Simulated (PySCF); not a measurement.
Solvent effects on NMR parameters

Mapped SMILES: `[F:1][C:2]([F:3])([F:4])[S:5][C:6]([SiH3:7])([SiH3:8])[SiH3:9]`. Each H is labelled by its parent atom.

GIAO PBE0/pcSseg-1 in PySCF 2.14 on one PBE0-D3(BJ)/def2-SVP conformer, non-relativistic, equivalent nuclei averaged. Solvents enter as an IEF-PCM continuum (chloroform with ε = 4.7, tetrahydrofuran with ε = 7.4) around the gas-phase geometry. Shifts are referred to CFCl3, TMS, CS2 computed in the same medium.

Gas phase, δ in ppm: F1/F3/F4 -47.3, C2 139.9, C6 -5.0, S5 125.1, Si7/Si8/Si9 -52.3, H(Si7)/H(Si8)/H(Si9) 4.24. Dipole moment 1.59 D.

Q: How does each δ change in the continuum?

A: 
```json
{"atoms": "F1/F3/F4", "environment": "fluorine of an SCF3 group", "Δδ, chloroform": "+1.2", "Δδ, tetrahydrofuran": "+1.4"}
{"atoms": "C2", "environment": "CF3 carbon", "Δδ, chloroform": "+0.8", "Δδ, tetrahydrofuran": "+1.0"}
{"atoms": "C6", "environment": "fully substituted sp3 carbon bonded to S and 3 Si", "Δδ, chloroform": "+1.1", "Δδ, tetrahydrofuran": "+1.3"}
{"atoms": "S5", "environment": "sulfide sulfur", "Δδ, chloroform": "-0.6", "Δδ, tetrahydrofuran": "-0.7"}
{"atoms": "Si7/Si8/Si9", "environment": "silicon bonded to C, 3 H", "Δδ, chloroform": "+0.3", "Δδ, tetrahydrofuran": "+0.3"}
{"atoms": "H(Si7)/H(Si8)/H(Si9)", "environment": "hydrogen on a silicon bonded to C", "Δδ, chloroform": "-0.01", "Δδ, tetrahydrofuran": "-0.01"}
```

Changes are relative to the gas phase. The dipole moment becomes 1.97 D in chloroform, 2.03 D in tetrahydrofuran.

Q: Which nuclei move most (in ppm), and what does the model miss?

A: F1/F3/F4 (fluorine of an SCF3 group, +1.4 ppm) and C6 (fully substituted sp3 carbon bonded to S and 3 Si, +1.3 ppm) in tetrahydrofuran. A continuum only polarises the solute; specific hydrogen bonds, the anisotropy of aromatic solvents and changes of geometry or conformer are outside it.

Timing: 3 timed runs behind this (PBE0/pcSseg-1 NMR shielding; inputs of 18 atoms) took 86 to 90 s of wall time each, on one thread of Arm Neoverse N1. The hosts were shared with other jobs, which can slow a run.
